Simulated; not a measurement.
Reaction (ligand exchange at the Si–N bond): `C[Si](N)(O)Cl` + H₂S → `C[Si](O)(S)Cl` + NH₃

Isolated molecules relaxed with PBE0-D4/def2-TZVP; ΔE leaves out vibrations. CCSD(T)/CBS is the MP2 limit (def2-TZVPP, def2-QZVPP) plus CCSD(T) − MP2 in def2-TZVPP, frozen cores. This one scheme is used for every species. Functionals use def2-TZVPP. One conformer a species, not always the lowest.

`C[Si](N)(O)Cl`:

Cartesian coordinates in Å:
```
C -0.034 1.359 0.627
Si -0.026 -0.406 0.081
N 0.470 -0.514 -1.535
O -1.479 -1.155 0.162
Cl 1.202 -1.436 1.420
H 0.955 1.809 0.511
H -0.313 1.435 1.679
H -0.749 1.933 0.032
H 0.380 -1.381 -2.039
H 1.234 0.043 -1.881
H -1.639 -1.688 0.942
```

H₂S:

Z-matrix (Å, degrees):
```
S
H 1 1.341
H 1 1.341 2 92.3
```

`C[Si](O)(S)Cl`:

Z-matrix (Å, degrees):
```
C
Si 1 1.844
H 1 1.093 2 110.3
H 1 1.092 2 109.9 3 -119.5
H 1 1.091 2 110.5 3 120.2
O 2 1.634 1 106.6 3 62.1
S 2 2.132 1 114.7 3 -62.2
Cl 2 2.058 1 110.2 3 -177.6
H 6 0.959 2 117.2 1 -176.3
H 7 1.345 2 93.2 1 62.5
```

NH₃:

```xyz
4

N     0.186   -0.191    0.091
H     0.644    0.636   -0.270
H    -0.395   -0.557   -0.653
H    -0.435    0.112    0.831
```

(1) Is it downhill or uphill in electronic energy at CCSD(T)/CBS, and by how much? (Estimate.)

(2) What do these levels give: r2SCAN-D4, ωB97X-V, B2PLYP, SCS-MP2/def2-TZVPP, MP2/def2-QZVPP, SCS-MP2/def2-QZVPP? (Estimate.)

Largest T1 diagnostic among the species: 0.010.

Results:

(1) The program gave: Nearly level: ΔE = +0.01 eV.

(2) The program gave: r2SCAN-D4 -0.01, ωB97X-V 0.03, B2PLYP 0.04, SCS-MP2/def2-TZVPP 0.04, MP2/def2-QZVPP -0.02, SCS-MP2/def2-QZVPP 0.02 eV.

The D4 term adds −0.04 eV with B3LYP and −0.02 eV with PBE0; it sums over pairs of atoms, weighted by their polarisabilities, and B3LYP, whose exchange is more repulsive, gets the larger term. From PBE to PBE0 (25 % exact exchange), in def2-TZVPP and without D4, ΔE moves by +0.04 eV. In def2-TZVPP, CCSD(T) changes the Hartree–Fock value by −0.12 eV (the triples alone add −0.03 eV) and MP2 changes it by −0.17 eV.

B3LYP here is the variant with VWN-RPA as its local correlation; programs differ in this.

Wall-clock times of runs on species here (3 to 11 atoms): PBE0-D4/def2-TZVPP single point (4 runs), 0.25 to 3.6 s each on 2 to 4 threads; r2SCAN-D4/def2-TZVPP single point (4 runs), 0.45 to 5.5 s each on 2 to 4 threads; PBE0-D4/def2-TZVP vibrational analysis (3 runs), 2.9 s to 2.9 min each on 2 to 4 threads; CCSD(T)/def2-QZVPP single point (2 runs), 8 to 10 s each on 2 threads; MP2/def2-QZVPP single point (2 runs), 19 to 24 s each on 4 threads; CCSD(T)/def2-TZVPP single point (4 runs), 0.3 s to 3.1 min each on 2 to 4 threads. They ran on various AMD EPYC and Arm Neoverse processors (where recorded). Some hosts were shared, and the program was a development build.
